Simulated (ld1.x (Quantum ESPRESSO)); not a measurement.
# Building the TM potential for Fr (Z = 87) (PBE, scalar-relativistic).

Input for ld1.x (Quantum ESPRESSO) 7.5:

```
&input
   title='Fr', zed=87., rel=1, dft='PBE', iswitch=3,
   config='[Rn] 6d-2 7s1 7p0',
   nld=3, rlderiv=3.95, eminld=-4.0, emaxld=5.0, deld=0.02
 /
 &inputp
   pseudotype=2, tm=.true., lloc=1,
   nlcc=.false.,
   file_pseudopw='Fr.UPF', file_wfcaegen='ae.wfc', file_wfcncgen='nc.wfc', file_beta='beta', file_chi='chi'
 /
3
6S  1  0   2.00   0.00  3.00  3.00  0.0
6D  3  2  -2.00   0.40  3.50  3.50  0.0
6P  2  1   6.00   0.00  3.65  3.65  0.0
 &test
   configts(1)='6s2 6p6 7s1 7p0'
 /
```

Command:

```bash
ld1.x < Fr.in > Fr.out
```

The program printed (shortened: banner, matrices, multipoles, cross overlaps and the repeated all-electron block are left out):

```
Program LD1 v.7.5
     --------------------------- All-electron run ----------------------------

     Fr
     scalar relativistic calculation

     atomic number is 87.00
     dft =PBE   lsd =0 sic =0 latt =0  beta=0.20 tr2=1.0E-14
     Exchange-correlation= PBE
                           (   1   4   3   4   0   0   0)
     mesh =1287 r(mesh) = 100.39294 a.u. xmin = -7.00 dx = 0.01250
     1 Ry =  13.60569312 eV, c = 137.03599908

     n l     nl                  e(Ry)          e(Ha)          e(eV)
     1 0     1S 1( 2.00)     -7454.2557     -3727.1278   -101420.3152
     2 0     2S 1( 2.00)     -1363.6448      -681.8224    -18553.3321
     2 1     2P 1( 6.00)     -1152.1225      -576.0612    -15675.4247
     3 0     3S 1( 2.00)      -336.3703      -168.1851     -4576.5508
     3 1     3P 1( 6.00)      -276.7859      -138.3930     -3765.8646
     4 0     4S 1( 2.00)       -81.3830       -40.6915     -1107.2723
     4 1     4P 1( 6.00)       -61.8903       -30.9452      -842.0611
     3 2     3D 1(10.00)      -220.7715      -110.3858     -3003.7498
     5 0     5S 1( 2.00)       -16.3009        -8.1504      -221.7846
     5 1     5P 1( 6.00)       -10.5502        -5.2751      -143.5433
     4 2     4D 1(10.00)       -40.8189       -20.4095      -555.3701
     6 0     6S 1( 2.00)        -2.0914        -1.0457       -28.4553
     5 2     5D 1(10.00)        -4.2350        -2.1175       -57.6198
     4 3     4F 1(14.00)       -17.9464        -8.9732      -244.1736
     6 1     6P 1( 6.00)        -0.8972        -0.4486       -12.2075
     7 0     7S 1( 1.00)        -0.1594        -0.0797        -2.1693
     7 1     7P 1( 0.00)        -0.0445        -0.0223        -0.6055

     final scf error:  1.7E-15 reached in  26 iterations

     Etot =  -48517.208602 Ry,  -24258.604301 Ha, -660110.251428 eV

     Ekin =   55907.774861 Ry,   27953.887430 Ha,  760664.027947 eV
     Encl = -121919.753412 Ry,  -60959.876706 Ha,-1658802.750553 eV
     Eh   =   18350.519882 Ry,    9175.259941 Ha,  249671.542162 eV
     Exc  =    -855.749933 Ry,    -427.874967 Ha,  -11643.070984 eV

     normalization and overlap integrals

     s(1S/1S) =  1.000000  <r> =   0.0148  <r2> =    0.0003  r(max) =   0.0090
     s(2S/2S) =  1.000000  <r> =   0.0622  <r2> =    0.0046  r(max) =   0.0528
     s(2P/2P) =  1.000000  <r> =   0.0572  <r2> =    0.0040  r(max) =   0.0443
     s(3S/3S) =  1.000000  <r> =   0.1604  <r2> =    0.0295  r(max) =   0.1491
     s(3P/3P) =  1.000000  <r> =   0.1635  <r2> =    0.0310  r(max) =   0.1491
     s(4S/4S) =  1.000000  <r> =   0.3501  <r2> =    0.1382  r(max) =   0.3317
     s(4P/4P) =  1.000000  <r> =   0.3751  <r2> =    0.1597  r(max) =   0.3531
     s(3D/3D) =  1.000000  <r> =   0.1484  <r2> =    0.0258  r(max) =   0.1220
     s(5S/5S) =  1.000000  <r> =   0.7497  <r2> =    0.6284  r(max) =   0.7023
     s(5P/5P) =  1.000000  <r> =   0.8475  <r2> =    0.8070  r(max) =   0.7859
     s(4D/4D) =  1.000000  <r> =   0.3914  <r2> =    0.1764  r(max) =   0.3576
     s(6S/6S) =  1.000000  <r> =   1.7622  <r2> =    3.4830  r(max) =   1.5826
     s(5D/5D) =  1.000000  <r> =   1.0341  <r2> =    1.2213  r(max) =   0.9018
     s(4F/4F) =  1.000000  <r> =   0.3972  <r2> =    0.1863  r(max) =   0.3156
     s(6P/6P) =  1.000000  <r> =   2.2592  <r2> =    5.7989  r(max) =   1.9330
     s(7S/7S) =  1.000000  <r> =   5.5138  <r2> =   34.7146  r(max) =   4.5795
     s(7P/7P) =  1.000000  <r> =   8.5605  <r2> =   84.0923  r(max) =   7.0048

     ------------------------ End of All-electron run ------------------------

     --------------------- Generating NC pseudopotential ---------------------

      Generating local pot.: lloc=1, matching radius rcloc =   3.6500

      Wfc   6S  rcut= 3.032  Using Troullier-Martins method

      Wfc   6D  rcut= 3.522  Using Troullier-Martins method

     ------------------- End of pseudopotential generation -------------------

     Computing logarithmic derivative in   3.96641

       Warning: n=1, l=0 expected 0 nodes, found 1
       Setting wfc to zero for this iteration
       (This warning will only be printed once per wavefunction)

       Warning: n=3, l=1 expected 1 nodes, found 0
       Setting wfc to zero for this iteration
       (This warning will only be printed once per wavefunction)

     Computing logarithmic derivative in   3.96641
     Computing the partial wave expansion
     R is outside the sphere for l=    0 j= 0.00
       no projector for channel:   1
     R is outside the sphere for l=    2 j= 0.00

     ---------------------- Testing the pseudopotential ----------------------

     Fr
     scalar relativistic calculation

     atomic number is 87.00   valence charge is  9.00
     dft =PBE   lsd =0 sic =0 latt =0  beta=0.20 tr2=1.0E-14
     mesh =1287 r(mesh) = 100.39294 xmin = -7.00 dx = 0.01250

     n l     nl             e AE (Ry)        e PS (Ry)    De AE-PS (Ry)
     1 0     6S   1( 2.00)       -2.09143       -2.08050       -0.01093  !
     2 1     6P   1( 6.00)       -0.89723       -0.88667       -0.01056  !
     2 0     7S   1( 1.00)       -0.15944       -0.24717        0.08773  !
     3 1     7P   1( 0.00)       -0.04450       -0.04450        0.00000

     eps = 6.0E-15  iter = 18

     Etot =  -48517.208602 Ry,  -24258.604301 Ha, -660110.251428 eV
     Etotps =   -40.250508 Ry,     -20.125254 Ha,    -547.636060 eV

     Ekin =       8.917828 Ry,       4.458914 Ha,     121.333227 eV
     Encl =     -74.964677 Ry,     -37.482338 Ha,   -1019.946387 eV
     Ehrt =      32.318917 Ry,      16.159458 Ha,     439.721262 eV
     Ecxc =      -6.046218 Ry,      -3.023109 Ha,     -82.262984 eV
     Epseu=      -0.476358 Ry,      -0.238179 Ha,      -6.481177 eV

     ---------------------- End of pseudopotential test ----------------------
```

Generation and configuration tests took about 1.7 s on one core of a shared server CPU.

Transferability test of the new file with ld1.x, input:

```
&input
   title='Fr', zed=87., rel=1, dft='PBE', iswitch=2,
   config='[Rn] 6d-2 7s1 7p0'
 /
 &test
   file_pseudo='Fr.UPF', nconf=6,
   configts(1)='6s2 6p6 7s1 7p0',
   configts(2)='6s2 6p6 7s0 7p0',
   configts(3)='6s2 6p6 7s0.5 7p0',
   configts(4)='6s2 6p6 7s0 7p1',
   configts(5)='6s1 6p6 7s1 7p0',
   configts(6)='6s2 6p5 7s1 7p0'
 /
```

```bash
ld1.x < Fr.test.in > Fr.test.out
```

Pseudopotential blocks of its output, shortened (energy terms left out; the distinct warnings before each block abridged to one line each):

```
     Warning: n=1, l=0 expected 0 nodes, found 1
     Warning: n=3, l=1 expected 1 nodes, found 0
     ---------------------- Testing the pseudopotential ----------------------

     n l     nl             e AE (Ry)        e PS (Ry)    De AE-PS (Ry)
     1 0     6S   1( 2.00)       -2.09143       -2.08050       -0.01093  !
     2 1     6P   1( 6.00)       -0.89723       -0.88667       -0.01056  !
     2 0     7S   1( 1.00)       -0.15944       -0.24717        0.08773  !
     3 1     7P   1( 0.00)       -0.04450       -0.04450        0.00000

     eps = 6.0E-15  iter = 18

     Etot =  -48517.208602 Ry,  -24258.604301 Ha, -660110.251427 eV
     Etotps =   -40.250508 Ry,     -20.125254 Ha,    -547.636059 eV

     ---------------------- End of pseudopotential test ----------------------

          ---------------------- Testing the pseudopotential ----------------------

     n l     nl             e AE (Ry)        e PS (Ry)    De AE-PS (Ry)
     1 0     6S   1( 2.00)       -2.47981       -2.59349        0.11368  !
     2 1     6P   1( 6.00)       -1.27992       -1.37441        0.09449  !
     2 0     7S   1( 0.00)       -0.43689       -0.56795        0.13107  !
     3 1     7P   1( 0.00)       -0.24530       -0.24530        0.00000

     eps = 1.3E-15  iter = 15

     Etot =  -48516.911994 Ry,  -24258.455997 Ha, -660106.215868 eV
     Etotps =   -39.809439 Ry,     -19.904719 Ha,    -541.635004 eV
     dEtot_ae =       0.296608 Ry
     dEtot_ps =       0.441069 Ry,   Delta E=      -0.144461 Ry

     ---------------------- End of pseudopotential test ----------------------

          ---------------------- Testing the pseudopotential ----------------------

     n l     nl             e AE (Ry)        e PS (Ry)    De AE-PS (Ry)
     1 0     6S   1( 2.00)       -2.27376       -2.32059        0.04683  !
     2 1     6P   1( 6.00)       -1.07753       -1.11649        0.03897  !
     2 0     7S   1( 0.50)       -0.29443       -0.43718        0.14275  !
     3 1     7P   1( 0.00)       -0.14746       -0.14746        0.00000

     eps = 4.5E-15  iter = 15

     Etot =  -48517.095869 Ry,  -24258.547934 Ha, -660108.717608 eV
     Etotps =   -40.080512 Ry,     -20.040256 Ha,    -545.323149 eV
     dEtot_ae =       0.112734 Ry
     dEtot_ps =       0.169996 Ry,   Delta E=      -0.057262 Ry

     ---------------------- End of pseudopotential test ----------------------

          BEWARE! Errors in PS-KS equations
     ---------------------- Testing the pseudopotential ----------------------

     n l     nl             e AE (Ry)        e PS (Ry)    De AE-PS (Ry)
     1 0     6S   1( 2.00)       -2.20047       -2.59349        0.39302  !
     2 1     6P   1( 6.00)       -1.00254       -1.37441        0.37186  !
     2 0     7S   1( 0.00)       -0.21564       -0.28033        0.06469  !
     3 1     7P   1( 1.00)       -0.09354       -0.09354        0.00000

     eps = 9.8E-15  iter = 19

     Etot =  -48517.090508 Ry,  -24258.545254 Ha, -660108.644679 eV
     Etotps =   -39.902977 Ry,     -19.951488 Ha,    -542.907659 eV
     dEtot_ae =       0.118094 Ry
     dEtot_ps =       0.347531 Ry,   Delta E=      -0.229437 Ry

     ---------------------- End of pseudopotential test ----------------------

          Warning: n=2, l=0 expected 1 nodes, found 2
     ---------------------- Testing the pseudopotential ----------------------

     n l     nl             e AE (Ry)        e PS (Ry)    De AE-PS (Ry)
     1 0     6S   1( 1.00)       -2.82271       -2.79468       -0.02804  !
     2 1     6P   1( 6.00)       -1.56130       -1.53770       -0.02360  !
     2 0     7S   1( 1.00)       -0.55588       -0.76482        0.20894  !
     3 1     7P   1( 0.00)       -0.33784       -0.33784        0.00000

     eps = 6.7E-15  iter = 19

     Etot =  -48514.760527 Ry,  -24257.380264 Ha, -660076.943670 eV
     Etotps =   -37.821403 Ry,     -18.910701 Ha,    -514.586401 eV
     dEtot_ae =       2.448075 Ry
     dEtot_ps =       2.429105 Ry,   Delta E=       0.018970 Ry

     ---------------------- End of pseudopotential test ----------------------

          ---------------------- Testing the pseudopotential ----------------------

     n l     nl             e AE (Ry)        e PS (Ry)    De AE-PS (Ry)
     1 0     6S   1( 2.00)       -2.75405       -2.72806       -0.02599  !
     2 1     6P   1( 5.00)       -1.51155       -1.49727       -0.01428  !
     2 0     7S   1( 1.00)       -0.54849       -0.73236        0.18387  !
     3 1     7P   1( 0.00)       -0.33523       -0.33523        0.00000

     eps = 6.7E-15  iter = 17

     Etot =  -48516.012322 Ry,  -24258.006161 Ha, -660093.975201 eV
     Etotps =   -39.065184 Ry,     -19.532592 Ha,    -531.508903 eV
     dEtot_ae =       1.196281 Ry
     dEtot_ps =       1.185324 Ry,   Delta E=       0.010956 Ry

     ---------------------- End of pseudopotential test ----------------------
```
